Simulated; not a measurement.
**Nudged elastic band run: FH$_{7}$OSn**

Input file:

```yaml
crystal:
  periodic: [false, false, false]
  atoms:
    - { symbol: Sn, position_ang: [-1.04692, 1.202086, -0.476235] }
    - { symbol: H, position_ang: [-0.335617, -0.231847, -1.172955] }
    - { symbol: H, position_ang: [-2.193704, 1.734474, -1.666785] }
    - { symbol: H, position_ang: [-1.901612, 0.783341, 0.952881] }
    - { symbol: H, position_ang: [0.140452, 2.420972, -0.264888] }
    - { symbol: H, position_ang: [1.256454, -0.53608, 1.103083] }
    - { symbol: F, position_ang: [0.959397, 0.270352, 1.55409] }
    - { symbol: H, position_ang: [0.942228, -1.394344, -0.629182] }
    - { symbol: O, position_ang: [1.411667, -1.796413, 0.135586] }
    - { symbol: H, position_ang: [0.767755, -2.45244, 0.464504] }
basis:
  gaussian: { orbitals: def2-SVP }
hamiltonian:
  xc: pbe
neb:
  order_check: false
  images: 5
  f_tol: 0.05
  max_iterations: 60
  final_atoms:
    - { symbol: Sn, position_ang: [-1.18302429, 1.49481911, 0.42657358] }
    - { symbol: H, position_ang: [2.89104176, -2.29195339, -1.43300995] }
    - { symbol: H, position_ang: [-2.43138492, 0.48382472, -0.19535303] }
    - { symbol: H, position_ang: [-1.85014528, 2.72917765, 1.44485744] }
    - { symbol: H, position_ang: [-0.04028397, 2.13266075, -0.6844309] }
    - { symbol: H, position_ang: [0.42559113, -0.65975896, 0.59355732] }
    - { symbol: F, position_ang: [-0.18882788, 0.44829196, 1.8189592] }
    - { symbol: H, position_ang: [2.28664628, -1.8792196, -1.18448312] }
    - { symbol: O, position_ang: [0.3201477, -0.82614235, -0.37814708] }
    - { symbol: H, position_ang: [-0.22966053, -1.6315989, -0.40842447] }
  initial_path:
    images:
      - { positions_ang: [[-1.04692, 1.202086, -0.476235], [-0.335617, -0.231847, -1.172955], [-2.193704, 1.734474, -1.666785], [-1.901612, 0.783341, 0.952881], [0.140452, 2.420972, -0.264888], [1.256454, -0.53608, 1.103083], [0.959397, 0.270352, 1.55409], [0.942228, -1.394344, -0.629182], [1.411667, -1.796413, 0.135586], [0.767755, -2.45244, 0.464504]] }
      - { positions_ang: [[-1.01249375, 1.21904171, -0.39363833], [-0.28108101, -0.37462554, -1.15026159], [-2.10718798, 1.67686883, -1.65967434], [-1.92957896, 0.85613879, 0.99606922], [0.18447303, 2.42191094, -0.23324112], [1.2180908, -0.57545995, 1.02253418], [0.81279325, 0.27202777, 1.46939868], [0.8131414, -1.3246251, -0.65326304], [1.42705158, -1.73691297, 0.12154241], [0.87489164, -2.43426346, 0.48063292]] }
      - { positions_ang: [[-0.9780675, 1.23599742, -0.31104166], [-0.22654503, -0.51740408, -1.12756817], [-2.02067197, 1.61926367, -1.65256368], [-1.95754592, 0.92893659, 1.03925744], [0.22849405, 2.42284987, -0.20159423], [1.1797276, -0.61483991, 0.94198535], [0.66618951, 0.27370353, 1.38470737], [0.68405481, -1.25490621, -0.67734408], [1.44243616, -1.67741295, 0.10749882], [0.98202828, -2.41608693, 0.49676184]] }
      - { positions_ang: [[-0.94364124, 1.25295312, -0.22844498], [-0.17200904, -0.66018263, -1.10487476], [-1.93415595, 1.5616585, -1.64545302], [-1.98551288, 1.00173438, 1.08244566], [0.27251508, 2.42378881, -0.16994735], [1.14136441, -0.65421986, 0.86143653], [0.51958576, 0.2753793, 1.30001605], [0.55496821, -1.18518731, -0.70142512], [1.45782075, -1.61791292, 0.09345524], [1.08916491, -2.39791039, 0.51289076]] }
      - { positions_ang: [[-1.02343559, 1.33357512, -0.01010546], [0.84900789, -1.20410621, -1.21425315], [-2.09989894, 1.20238057, -1.16208636], [-1.94039035, 1.57754881, 1.20324959], [0.16824873, 2.32674612, -0.34144187], [0.90277331, -0.65606623, 0.77214346], [0.28344788, 0.33301685, 1.4729971], [1.13219424, -1.41653141, -0.86244445], [1.0785964, -1.3539894, -0.06374553], [0.64955643, -2.14247323, 0.20578568]] }
      - { positions_ang: [[-1.10322994, 1.41419711, 0.20823406], [1.87002482, -1.7480298, -1.32363155], [-2.26564193, 0.84310265, -0.6787197], [-1.89526781, 2.15336323, 1.32405351], [0.06398238, 2.22970344, -0.51293639], [0.66418222, -0.65791259, 0.68285039], [0.04731, 0.39065441, 1.64597815], [1.70942026, -1.6478755, -1.02346378], [0.69937205, -1.09006587, -0.22094631], [0.20994795, -1.88703607, -0.1013194]] }
      - { positions_ang: [[-1.18302429, 1.49481911, 0.42657358], [2.89104176, -2.29195339, -1.43300995], [-2.43138492, 0.48382472, -0.19535303], [-1.85014528, 2.72917765, 1.44485744], [-0.04028397, 2.13266075, -0.6844309], [0.42559113, -0.65975896, 0.59355732], [-0.18882788, 0.44829196, 1.8189592], [2.28664628, -1.8792196, -1.18448312], [0.3201477, -0.82614235, -0.37814708], [-0.22966053, -1.6315989, -0.40842447]] }
```

Launched with:

```bash
$ dft run input.yaml --threads 2 --pin off --max-ram 3072MiB --backend cpu --events-out ev --progress --plain --runs-dir out
```

Output, in part (warnings, iteration lines, the closing report on the highest movable image, with atoms numbered from 0):

```
NEB end point (image 0): max|allowed force component| = 2.912e-2 eV/Å (the criterion of neb.relax_end_points is 1.000e-2)
NEB end point (image 6): max|allowed force component| = 2.700e-2 eV/Å (the criterion of neb.relax_end_points is 1.000e-2)
NEB iter   1: max|band force component| = 6.541e1 eV/Å  barrier→ = 14.7678 eV  barrier← = 14.8988 eV  Δτ_max = 0.2000 Å  (222 SCF iters)
NEB iter   2: max|band force component| = 1.539e1 eV/Å  barrier→ = 5.6206 eV  barrier← = 5.7515 eV  Δτ_max = 0.2000 Å  (193 SCF iters)
NEB iter   3: max|band force component| = 9.450e0 eV/Å  barrier→ = 3.5218 eV  barrier← = 3.6528 eV  Δτ_max = 0.2000 Å  (148 SCF iters)
NEB iter   4: max|band force component| = 4.489e0 eV/Å  barrier→ = 2.1375 eV  barrier← = 2.2685 eV  Δτ_max = 0.2000 Å  (154 SCF iters)
NEB iter   5: max|band force component| = 2.567e0 eV/Å  barrier→ = 1.7157 eV  barrier← = 1.8467 eV  Δτ_max = 0.2000 Å  (151 SCF iters)
NEB iter   6: max|band force component| = 2.613e0 eV/Å  barrier→ = 1.5506 eV  barrier← = 1.6816 eV  Δτ_max = 0.1010 Å  (161 SCF iters)
NEB iter   7: max|band force component| = 3.048e0 eV/Å  barrier→ = 1.5900 eV  barrier← = 1.7210 eV  Δτ_max = 0.0502 Å  (138 SCF iters)
NEB iter   8: max|band force component| = 2.992e0 eV/Å  barrier→ = 1.6430 eV  barrier← = 1.7740 eV  Δτ_max = 0.0503 Å  (136 SCF iters)
NEB iter   9: max|band force component| = 2.570e0 eV/Å  barrier→ = 1.5774 eV  barrier← = 1.7084 eV  Δτ_max = 0.1019 Å  (138 SCF iters)
NEB iter  10: max|band force component| = 1.213e0 eV/Å  barrier→ = 1.4714 eV  barrier← = 1.6024 eV  Δτ_max = 0.2000 Å  (138 SCF iters)
NEB iter  11: max|band force component| = 6.817e0 eV/Å  barrier→ = 1.6252 eV  barrier← = 1.7562 eV  Δτ_max = 0.0999 Å  (147 SCF iters)
NEB iter  12: max|band force component| = 1.695e0 eV/Å  barrier→ = 1.2073 eV  barrier← = 1.3383 eV  Δτ_max = 0.2000 Å  (134 SCF iters)
NEB iter  13: max|band force component| = 1.949e0 eV/Å  barrier→ = 1.0027 eV  barrier← = 1.1337 eV  Δτ_max = 0.1004 Å  (141 SCF iters)
NEB iter  14: max|band force component| = 1.697e0 eV/Å  barrier→ = 0.6526 eV  barrier← = 0.7836 eV  Δτ_max = 0.0998 Å  (134 SCF iters)
NEB iter  15: max|band force component| = 1.601e0 eV/Å  barrier→ = 0.4865 eV  barrier← = 0.6175 eV  Δτ_max = 0.1037 Å  (135 SCF iters)
NEB iter  16: max|band force component| = 7.849e-1 eV/Å  barrier→ = 0.3949 eV  barrier← = 0.5259 eV  Δτ_max = 0.1989 Å  (137 SCF iters)
NEB iter  17: max|band force component| = 3.582e-1 eV/Å  barrier→ = 0.2830 eV  barrier← = 0.4140 eV  CI = image 1  Δτ_max = 0.1923 Å  (133 SCF iters)
NEB iter  18: max|band force component| = 7.146e-1 eV/Å  barrier→ = 0.4370 eV  barrier← = 0.5680 eV  CI = image 1  Δτ_max = 0.1014 Å  (133 SCF iters)
NEB iter  19: max|band force component| = 8.632e-1 eV/Å  barrier→ = 0.4591 eV  barrier← = 0.5901 eV  CI = image 1  Δτ_max = 0.1968 Å  (133 SCF iters)
NEB iter  20: max|band force component| = 9.630e-1 eV/Å  barrier→ = 0.4621 eV  barrier← = 0.5931 eV  CI = image 1  Δτ_max = 0.1955 Å  (129 SCF iters)
NEB iter  21: max|band force component| = 8.587e-1 eV/Å  barrier→ = 0.2937 eV  barrier← = 0.4247 eV  CI = image 1  Δτ_max = 0.1992 Å  (129 SCF iters)
NEB iter  22: max|band force component| = 9.479e-1 eV/Å  barrier→ = 0.3094 eV  barrier← = 0.4404 eV  CI = image 1  Δτ_max = 0.2000 Å  (127 SCF iters)
NEB iter  23: max|band force component| = 7.509e-1 eV/Å  barrier→ = 0.4908 eV  barrier← = 0.6218 eV  CI = image 1  Δτ_max = 0.2000 Å  (136 SCF iters)
NEB iter  24: max|band force component| = 7.276e-1 eV/Å  barrier→ = 0.8915 eV  barrier← = 1.0225 eV  CI = image 1  Δτ_max = 0.1001 Å  (135 SCF iters)
NEB iter  25: max|band force component| = 5.489e-1 eV/Å  barrier→ = 0.9055 eV  barrier← = 1.0365 eV  CI = image 1  Δτ_max = 0.1007 Å  (130 SCF iters)
NEB iter  26: max|band force component| = 4.386e-1 eV/Å  barrier→ = 0.9198 eV  barrier← = 1.0508 eV  CI = image 1  Δτ_max = 0.1004 Å  (133 SCF iters)
NEB iter  27: max|band force component| = 2.199e-1 eV/Å  barrier→ = 0.8953 eV  barrier← = 1.0263 eV  CI = image 1  Δτ_max = 0.2000 Å  (128 SCF iters)
NEB iter  28: max|band force component| = 2.340e-1 eV/Å  barrier→ = 0.8949 eV  barrier← = 1.0259 eV  CI = image 1  Δτ_max = 0.1004 Å  (133 SCF iters)
NEB iter  29: max|band force component| = 8.097e-2 eV/Å  barrier→ = 0.8913 eV  barrier← = 1.0223 eV  CI = image 1  Δτ_max = 0.0959 Å  (128 SCF iters)
NEB iter  30: max|band force component| = 6.325e-2 eV/Å  barrier→ = 0.8902 eV  barrier← = 1.0212 eV  CI = image 1  Δτ_max = 0.0496 Å  (136 SCF iters)
NEB iter  31: max|band force component| = 6.241e-2 eV/Å  barrier→ = 0.8898 eV  barrier← = 1.0208 eV  CI = image 1  Δτ_max = 0.0429 Å  (128 SCF iters)
NEB iter  32: max|band force component| = 3.481e-2 eV/Å  barrier→ = 0.8896 eV  barrier← = 1.0206 eV  CI = image 1  Δτ_max = 0.0000 Å  (264 SCF iters)
Total energy: -10698.54469284 eV, -393.1642657279 hartree
Atom 0 at    -0.821860     1.184318    -0.139448 Å, force    -0.008712     0.001476    -0.009899 eV/Å
Atom 1 at    -0.195479    -0.501637    -1.067090 Å, force    -0.011359     0.005526     0.001044 eV/Å
Atom 2 at    -1.702180     1.234464    -1.663925 Å, force     0.001388     0.001500     0.000528 eV/Å
Atom 3 at    -2.029207     0.967742     1.076583 Å, force     0.000842    -0.005625    -0.002671 eV/Å
Atom 4 at     0.138159     2.619183    -0.136996 Å, force     0.003014     0.006337     0.002796 eV/Å
Atom 5 at     1.216816    -0.798365     0.749839 Å, force    -0.002659    -0.004424    -0.002149 eV/Å
Atom 6 at     0.617099     0.336425     1.217749 Å, force     0.010462     0.000087     0.007177 eV/Å
Atom 7 at     0.469596    -1.051766    -0.658045 Å, force    -0.001171    -0.013208    -0.000772 eV/Å
Atom 8 at     1.387066    -1.622256     0.096918 Å, force     0.016106     0.003641     0.005408 eV/Å
Atom 9 at     0.920089    -2.368006     0.524513 Å, force    -0.007910     0.004690    -0.001462 eV/Å
Dipole moment:    -0.152244    -0.362359    -0.010146 e Å
```

The forces met the threshold. A vibrational analysis at the climbing image gives 2 clearly imaginary modes (603i, 71i cm⁻¹): a point of higher order, so a lower path passes nearby. The orbitals stay closed-shell, which can raise the energy where a bond breaks towards radicals; this wasn't checked here.

Final band (atoms are numbered from 1 in the order of the input):

```json
{"image": "0", "path coordinate (Å)": "0.00", "energy (kJ/mol)": "0.0", "Sn1–H2 (Å)": "1.75", "H6–F7 (Å)": "0.97", "H8–O9 (Å)": "0.98"}
{"image": "1", "path coordinate (Å)": "1.31", "energy (kJ/mol)": "85.8", "Sn1–H2 (Å)": "2.02", "H6–F7 (Å)": "1.37", "H8–O9 (Å)": "1.32"}
{"image": "2", "path coordinate (Å)": "3.07", "energy (kJ/mol)": "7.6", "Sn1–H2 (Å)": "3.43", "H6–F7 (Å)": "1.78", "H8–O9 (Å)": "2.15"}
{"image": "3", "path coordinate (Å)": "4.84", "energy (kJ/mol)": "1.8", "Sn1–H2 (Å)": "4.07", "H6–F7 (Å)": "1.79", "H8–O9 (Å)": "2.26"}
{"image": "4", "path coordinate (Å)": "6.60", "energy (kJ/mol)": "-7.8", "Sn1–H2 (Å)": "4.41", "H6–F7 (Å)": "1.77", "H8–O9 (Å)": "2.36"}
{"image": "5", "path coordinate (Å)": "8.36", "energy (kJ/mol)": "-11.1", "Sn1–H2 (Å)": "5.29", "H6–F7 (Å)": "1.76", "H8–O9 (Å)": "2.35"}
{"image": "6", "path coordinate (Å)": "10.12", "energy (kJ/mol)": "-12.6", "Sn1–H2 (Å)": "5.86", "H6–F7 (Å)": "1.76", "H8–O9 (Å)": "2.37"}
```

Run time: 3.6 min on 2 threads of Arm Neoverse V1, with other jobs on the host, peak memory 0.16 GiB.
